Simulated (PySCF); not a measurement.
**Successive ionisation energies of thorium**

Calculated with PySCF 2.14, two-component X2C-1e (Gaussian nucleus, no Breit or QED terms), each ion in its own even-tempered basis; GMP2 freezes the deep shells of the larger ions and drops the highest virtual spinors; eV.

```json
{"ion": "Th⁵⁶⁺", "configuration": "[Ar] 3d10 4s2 4p4", "GHF (spin-free)": "3578.7", "GHF (screened spin-orbit)": "3514.6", "GMP2 (screened spin-orbit)": "3515.6", "NIST": "3522 ± 5", "kind": "theoretical"}
{"ion": "Th⁵⁷⁺", "configuration": "[Ar] 3d10 4s2 4p3", "GHF (spin-free)": "3669.4", "GHF (screened spin-orbit)": "3584.0", "GMP2 (screened spin-orbit)": "3585.0", "NIST": "3593 ± 6", "kind": "theoretical"}
{"ion": "Th⁵⁸⁺", "configuration": "[Ar] 3d10 4s2 4p2", "GHF (spin-free)": "3742.6", "GHF (screened spin-orbit)": "3932.8", "GMP2 (screened spin-orbit)": "3934.4", "NIST": "3943 ± 6", "kind": "theoretical"}
{"ion": "Th⁵⁹⁺", "configuration": "[Ar] 3d10 4s2 4p1", "GHF (spin-free)": "3811.6", "GHF (screened spin-orbit)": "4013.3", "GMP2 (screened spin-orbit)": "4013.9", "NIST": "4025 ± 7", "kind": "theoretical"}
{"ion": "Th⁶⁰⁺", "configuration": "[Ar] 3d10 4s2", "GHF (spin-free)": "4211.4", "GHF (screened spin-orbit)": "4210.3", "GMP2 (screened spin-orbit)": "4213.3", "NIST": "4230 ± 10", "kind": "theoretical"}
{"ion": "Th⁶¹⁺", "configuration": "[Ar] 3d10 4s1", "GHF (spin-free)": "4289.8", "GHF (screened spin-orbit)": "4288.7", "GMP2 (screened spin-orbit)": "4290.0", "NIST": "4313 ± 4", "kind": "semi-empirical"}
{"ion": "Th⁶²⁺", "configuration": "[Ar] 3d10", "GHF (spin-free)": "7045.8", "GHF (screened spin-orbit)": "6975.5", "GMP2 (screened spin-orbit)": "6976.9", "NIST": "6972 ± 15", "kind": "theoretical"}
{"ion": "Th⁶³⁺", "configuration": "[Ar] 3d9", "GHF (spin-free)": "7201.9", "GHF (screened spin-orbit)": "7134.2", "GMP2 (screened spin-orbit)": "7135.6", "NIST": "7130 ± 19", "kind": "theoretical"}
{"ion": "Th⁶⁴⁺", "configuration": "[Ar] 3d8", "GHF (spin-free)": "7370.3", "GHF (screened spin-orbit)": "7302.1", "GMP2 (screened spin-orbit)": "7303.2", "NIST": "7299 ± 24", "kind": "theoretical"}
{"ion": "Th⁶⁵⁺", "configuration": "[Ar] 3d7", "GHF (spin-free)": "7540.4", "GHF (screened spin-orbit)": "7481.4", "GMP2 (screened spin-orbit)": "7481.5", "NIST": "7480 ± 30", "kind": "theoretical"}
{"ion": "Th⁶⁶⁺", "configuration": "[Ar] 3d6", "GHF (spin-free)": "7700.6", "GHF (screened spin-orbit)": "7651.9", "GMP2 (screened spin-orbit)": "7651.6", "NIST": "7650 ± 40", "kind": "theoretical"}
{"ion": "Th⁶⁷⁺", "configuration": "[Ar] 3d5", "GHF (spin-free)": "7924.4", "GHF (screened spin-orbit)": "7818.1", "GMP2 (screened spin-orbit)": "7817.9", "NIST": "7810 ± 40", "kind": "theoretical"}
```

**Question.** Where is the largest relative jump?

**Answer.** From Th⁶¹⁺ to Th⁶²⁺: 4290.0 to 6976.9 eV, where the electron removed from [Ar] 3d10 comes from a deeper shell or subshell.
